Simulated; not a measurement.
An input meant for the cluster Rb2F (charge 0, doublet; atoms displaced at random, 0.08 Å in each coordinate).

```yaml
crystal:
  periodic: [false, false, false]
  atoms:
    - {symbol: Rb, position_ang: [1.331998, -1.872662, 0.092972]}
    - {symbol: Rb, position_ang: [-0.492817, 2.100056, -0.016144]}
    - {symbol: F, position_ang: [-0.848317, -0.342868, -0.028849]}
basis:
  gaussian: {orbitals: def2-mTZVPP}
magnetization: {spin_polarized: true, initial_magnetization: 7}
hamiltonian: {xc: {name: PBE0}}
scf: {omitted_lower_state_checks: [starts]}
output: {forces: true}
```

```sh
$ dft run in.yaml --threads 4 --pin off --events-out ev --progress --plain --max-ram 3916MiB
```

It prints (some lines left out):

```
Functional definition: PBE0
893 factors; integrals over basis functions are off by at most 7.8e-4 eV
mean field evaluation 1: about -3971.9723 eV, gradient 4.7e1 eV
mean field evaluation 2: about -3864.2588 eV, gradient 1.6e2 eV
mean field evaluation 4: about -3903.4388 eV, gradient 9.9e1 eV
mean field evaluation 8: about -3988.8275 eV, gradient 2.3e1 eV
mean field evaluation 16: about -3991.9711 eV, gradient 1.8e-2 eV
mean field -3991.97110272 eV, -146.7022321699 hartree, gradient 6.2e-6 eV, S^2 15.755923; 0 other end points of the search recorded, 0 dependent functions left out
reference -3991.97115729 eV, -146.7022341750 hartree; 17, 10 occupied and 73, 80 virtual orbitals, 893 factors
Total energy: -3991.97115729 eV, -146.7022341750 hartree
Atom 0 at     1.331998    -1.872662     0.092972 Å, force     0.768535    -0.429018     0.042647 eV/Å
Atom 1 at    -0.492817     2.100056    -0.016144 Å, force     0.232648     0.922744     0.010112 eV/Å
Atom 2 at    -0.848317    -0.342868    -0.028849 Å, force    -1.001182    -0.493726    -0.052759 eV/Å
Dipole moment:     0.468086     0.355841     0.024334 e Å
Checks for a lower state left out: starts
```

In this input the spin is set far too high (7 unpaired electrons typed, 1 in the doublet as meant). The calculation finished and met its thresholds. The result belongs to that input, not to the species as meant.

In the def2 sets Rb takes a core potential; there is no spin–orbit coupling.

The run behind this (3 atoms in its input) took 3.3 s of wall time on 4 threads of Arm Neoverse V2. The host was shared with other jobs. The program was a development build.
